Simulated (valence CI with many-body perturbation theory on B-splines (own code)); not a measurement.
**Sensitivity of CI+MBPT for Sg⁹¹⁺**

Computed by relativistic CI+MBPT: five valence electrons over a frozen Dirac-Fock core [Ne], a basis of 6 s, 6 p, 5 d, 3 f, 1 g functions for each j, with the one-electron correlation potential Σ1, the two-electron term Σ2, the three-electron term Σ3, Breit, model QED; selected CI, second order for the rest, scaled by the run's own slope (own B-spline code, finite nucleus).

The last digits are not significant, and no measured levels were compared; by estimate large intervals hold to a few tenths of a per cent, small ones and those within an open d or f shell to about a per cent. Among the levels kept, up to 870 cm⁻¹ of a level comes from second order outside the variational space, and about a tenth of that is noise between levels of different J, which matters for small intervals.

The reference run has the lowest level (3s^2 3p1/2^2 3p3/2) J=3/2 and an ionisation energy of 14190.8 eV. Its largest variational space holds 10000 state functions.

Levels are named by their leading jj configuration (3d3/2^4 stands for four electrons in 3d with j = 3/2), which in mixed levels can hold well under half, so a name can repeat and another be missing. Letters in brackets count levels of one name in rising energy.

Changed runs:
A. core polarisation of operators on → off
B. lowest core n in screening and Σ2 1 → 4
C. QED terms on → off
D. correlating orbitals by l 3 3 3 2 1 → 2 2 1 1 0; natural orbitals for correlation on → off (bad on purpose)

Excitation energies of the reference run in cm⁻¹, and shifts in cm⁻¹:

```csv
Level,Reference,A,C,D
(3s^2 3p1/2^2 3d3/2) J=3/2,2966610,0,+39646,+239
(3s^2 3p1/2^2 3d5/2) J=5/2,6565110,0,+32199,-261
(3s^2 3p1/2 3p3/2^2) J=3/2,17458200,0,-53,-3555
(3s^2 3p1/2 3p3/2^2) J=5/2,17585800,0,+65,-3106
(3s^2 3p1/2 3p3/2^2) J=1/2,17792900,0,+193,-2591
(3s 3p1/2^2 3p3/2^2) J=5/2,20030700,0,+119411,-3650
(3s^2 3p1/2 3p3/2 3d3/2) J=3/2 [a],20272200,0,+66232,-3305
(3s^2 3p1/2 3p3/2 3d3/2) J=5/2 [a],20360500,0,+42838,-3449
(3s^2 3p1/2 3p3/2 3d3/2) J=1/2 [a],20376400,0,+59999,-3107
(3s^2 3p1/2 3p3/2 3d3/2) J=1/2 [b],20442700,0,,-3187
(3s^2 3p1/2 3p3/2 3d3/2) J=3/2 [b],20459500,0,+64798,-3186
(3s^2 3p1/2 3p3/2 3d3/2) J=7/2,20498200,0,+39518,-2715
Ionisation energy (eV),14190.8,0,+4.3,-0.9
```

A blank means that the level has no clear partner in that run.

No effect on these energies: A.

Run B: It gave no result: the setting left no core shell for the response of the core. The program said: "need at least one array to concatenate".

Timing: 5 timed runs behind this (1 unconverged or failed) lasted 12 to 18 s of wall time each (median 16 s), on one thread of Arm Neoverse V1. The hosts were shared with other jobs, which can slow a run.
